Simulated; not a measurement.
Compare A (`F[Si]1([SiH3])CC1`) with its isomer B (`FC[SiH]1C[SiH2]1`).

Gas-phase electronic energies from the program, PBE0-D4/def2-TZVP geometries. CCSD(T)/CBS is the MP2 limit (def2-TZVPP, def2-QZVPP) plus CCSD(T) − MP2 in def2-TZVPP, frozen cores. Functionals use def2-TZVPP. B3LYP here is the variant with VWN-RPA as its local correlation; programs differ in this. One conformer a species, not always the lowest. Close contacts that the SMILES don't draw, and that count in the energies: H···Si 1.63 Å in `FC[SiH]1C[SiH2]1`.

**Question.** Which isomer does CCSD(T)/CBS put lower? Give the gap. (An estimate is asked.)

**Answer.** The program gave: A, by 54.2 kcal/mol.

**Question.** Give E(B) − E(A) in kcal/mol with CCSD(T)/def2-SVP, B3LYP, ωB97M-V, BLYP-D4, B2PLYP, CCSD/def2-TZVPP, PBE-D4. (An estimate is asked.)

**Answer.** The program gave: CCSD(T)/def2-SVP 50.3, B3LYP 53.3, ωB97M-V 50.5, BLYP-D4 49.8, B2PLYP 54.4, CCSD/def2-TZVPP 54.4, PBE-D4 48.8. None reverses the order clearly.

**Question.** Does the order hold for the free energy at 298.15 K (harmonic terms from PBE0-D4)? (Best estimate.)

**Answer.** Computed: Yes: G(B) − G(A) = +54.3 kcal/mol, for one conformer each. Modes under 60 cm⁻¹, often nearly free rotors, make the harmonic entropy too high.

Largest T1 diagnostic: 0.014.

The D4 term adds −1.0 kcal/mol with B3LYP and −0.5 kcal/mol with PBE0; it sums over pairs of atoms, weighted by their polarisabilities, and B3LYP, whose exchange is more repulsive, gets the larger term. In def2-TZVPP, CCSD(T) changes the Hartree–Fock value by −6.1 kcal/mol (the triples alone add −1.1 kcal/mol) and MP2 changes it by −3.0 kcal/mol.

Wall times of runs on species here (12 atoms): BLYP-D4/def2-TZVPP single point (2 runs), 2.7 to 3.1 s each; PBE0-D4/def2-TZVPP single point (2 runs), 3.8 to 4.1 s each; B97M-V/def2-TZVPP single point (2 runs), 11 to 13 s each; wB97M-V/def2-TZVPP single point (2 runs), 14 to 16 s each; PBE0-D4/def2-TZVP relaxation (2 runs), 42 s each; CCSD(T)/def2-TZVPP single point (2 runs), 3.5 to 4 min each. They ran on 4 threads of Arm Neoverse V1 or Arm Neoverse V2. The hosts were shared, so the times are rough. The program was a development build.
